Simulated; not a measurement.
A nudged elastic band was laid between two geometries of CH₅AlOSi (9 atoms, charge 0, multiplicity 1).

These are results of an electronic-structure code, RKS B3LYP-D4/def2-SVP, not measurements.

* movable images: 9
* climbing image: yes
* spring: 5.0 eV/Å²
* optimiser: quadratic models (default)
* start path: IDPP
* force threshold: 0.2 eV/Å
* iteration limit: 29
* end points: relaxed

Initial state:

```xyz
9
Properties=species:S:1:pos:R:3
C -0.182 1.584 -1.281
Al -0.147 0.049 -0.084
O 1.171 -0.688 0.807
Si -0.073 -1.758 1.335
H 0.536 1.436 -2.105
H 0.123 2.493 -0.735
H -1.178 1.761 -1.715
H 0.148 -3.186 0.949
H -0.309 -1.737 2.812
```

Final state:

```xyz
9
Properties=species:S:1:pos:R:3
C -0.164 1.655 -1.191
Al -0.128 0.118 0.005
O 1.021 -1.197 0.157
Si -0.055 -1.705 1.403
H 0.726 2.285 -1.021
H -1.060 2.279 -1.051
H -0.136 1.316 -2.240
H -0.682 -3.041 1.160
H 0.567 -1.757 2.762
```

Problem. Which bonds break or form, and what moves?

Solution. No bond is made or broken. The dihedral H7–C1–Al2–O3 goes from 178 to 57°. The two ends are copies of one structure, up to a mirror image or an exchange of like atoms.

Problem. Give the energies along the band, and the barrier.

Solution. It converged. The highest image is number 5 of 0 to 10, 0.003 eV above the ends, which have the same energy within 2 meV. The threshold of 0.2 eV/Å is loose, so the images may lie well off the minimum-energy path. The top lies less than 8 meV above the higher end, about what the thresholds resolve: the motion is nearly free. Another band between the same ends (9 images) ends at a top of the same energy, where a vibrational analysis finds no clearly imaginary modes.

```tsv
image	path coordinate (Å)	energy (eV)	dihedral H7–C1–Al2–O3 (°)
0	0.00	0.000	178
1	0.29	0.000	166
2	0.57	0.001	154
3	0.85	0.002	142
4	1.14	0.002	130
5	1.42	0.003	118
6	1.71	0.002	105
7	2.00	0.002	93
8	2.28	0.001	81
9	2.57	0.000	69
10	2.85	0.000	57
```

Problem. What is the geometry of the highest image?

Solution. 
```xyz
9
Properties=species:S:1:pos:R:3
C -0.158 1.625 -1.236
Al -0.140 0.086 -0.032
O 1.164 -0.994 0.437
Si -0.083 -1.730 1.383
H 0.860 1.805 -1.620
H -0.502 2.535 -0.718
H -0.828 1.452 -2.094
H -0.386 -3.147 1.001
H 0.161 -1.679 2.861
```

Time of the run: 3 min on 1 thread of Intel(R) Xeon(R) Processor @ 2.50GHz (Skylake/Cascade Lake), on a shared host, peak memory 0.18 GiB.
